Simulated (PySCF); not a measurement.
C8H12GaN.
Structure used (PBE0-D3(BJ)/def2-SVP), in Å, numbered top down from 1:
```
atom  x, y, z in Å
Ga1    4.0715   -0.1243   -0.8168
N2     2.0029   -0.1832   -0.3745
C3     1.1477    0.6230   -1.0120
C4    -0.2078    0.6461   -0.7252
C5    -0.7237   -0.2011    0.2664
C6    -2.1565   -0.2354    0.6248
C7    -3.2195   -0.0453   -0.4323
C8    -2.9953    1.0205    0.5796
C9     0.1903   -1.0380    0.9191
C10    1.5323   -1.0006    0.5714
H11    4.4240   -1.6412   -0.5180
H12    4.5614    0.9477    0.2432
H13    3.9739    0.3520   -2.3266
H14    1.5803    1.2651   -1.7840
H15   -0.8524    1.3276   -1.2837
H16   -2.3932   -0.9427    1.4240
H17   -2.8765    0.1242   -1.4567
H18   -4.1163   -0.6650   -0.3563
H19   -3.7330    1.1540    1.3746
H20   -2.4979    1.9436    0.2695
H21   -0.1447   -1.7245    1.6990
H22    2.2683   -1.6475    1.0569
```

The calculation used PySCF 2.14.0, PBE0-D3(BJ)/def2-SVP geometry optimisation, gas phase.

Masses are those of the commonest isotopes; rigid-rotor values at the optimised geometry. The values belong to one conformer with, in the numbering `[GaH3-:1][n+:2]1[cH:3][cH:4][c:5]([CH:6]2[CH2:7][CH2:8]2)[cH:9][cH:10]1`, C4–C5–C6–C7 36°.

Give the principal moments of inertia and the rotational constants in MHz.

Ia = 129.31, Ib = 1434.11, Ic = 1516.52 u·Å²; 505379 MHz·u·Å²/I gives A = 3908, B = 352.4, C = 333.2 MHz.

Classify the top.

A near-prolate asymmetric top: κ = (2 × 352.4 − 3908 − 333.2)/(3908 − 333.2) = -0.99.

What does the inertial defect say?

Not planar: Δ = Ic − Ia − Ib = -46.90 u·Å². For a rigid frame Δ = −2 Σ m c², so Σ m c² = 23.45 u·Å² lies off the ab plane: 10.15 from hydrogen and 13.29 from heavier atoms. The atom farthest from that plane is 1.57 Å away.

Where do the levels up to J = 3 lie, in MHz?

Above 0(0,0):
J = 1: 1(0,1) 686, 1(1,1) 4242, 1(1,0) 4261
J = 2: 2(0,2) 2057, 2(1,2) 5594, 2(1,1) 5651, 2(2,1) 16319, 2(2,0) 16319
J = 3: 3(0,3) 4114, 3(1,3) 7622, 3(1,2) 7737, 3(2,2) 18376, 3(2,1) 18376, 3(3,1) 36204, 3(3,0) 36204

Which lines would a microwave search look for?

The dipole components are |μa| = 8.17 D, |μb| = 0.56 D, |μc| = 0.05 D. The squared components, which scale the intensities, stand as 1.00 : 0.00 : 0.00 (a : b : c). Some lines, for components of 0.1 D or more:

| type | branch | J(Ka,Kc) | MHz | lower level (cm⁻¹) |
| --- | --- | --- | --- | --- |
| a | R | 1(0,1) ← 0(0,0) | 686 | 0.000 |
| a | R | 2(1,2) ← 1(1,1) | 1352 | 0.141 |
| a | R | 2(0,2) ← 1(0,1) | 1371 | 0.023 |
| a | R | 2(1,1) ← 1(1,0) | 1390 | 0.142 |
| b | Q | 1(1,0) ← 1(0,1) | 3575 | 0.023 |
| b | Q | 2(1,1) ← 2(0,2) | 3594 | 0.069 |
| b | R | 1(1,1) ← 0(0,0) | 4242 | 0.000 |
| b | R | 2(1,2) ← 1(0,1) | 4908 | 0.023 |
| b | Q | 2(2,0) ← 2(1,1) | 10668 | 0.189 |
| b | Q | 2(2,1) ← 2(1,2) | 10725 | 0.187 |
| b | R | 2(2,1) ← 1(1,0) | 12058 | 0.142 |
| b | R | 2(2,0) ← 1(1,1) | 12078 | 0.141 |

PBE0-D3(BJ)/def2-SVP frequencies: not computed here. Zero-point vibration and centrifugal distortion are left out. A rigid rotor knows nothing of internal rotation, which can split or shift real lines. Quadrupole hyperfine structure (14N, 69Ga) is left out.

The run took 4.7 min wall on one thread, Arm Neoverse V2 (aarch64), on a shared host, and the process peaked at 1.2 GiB of memory. That covers the optimisation of the geometry.
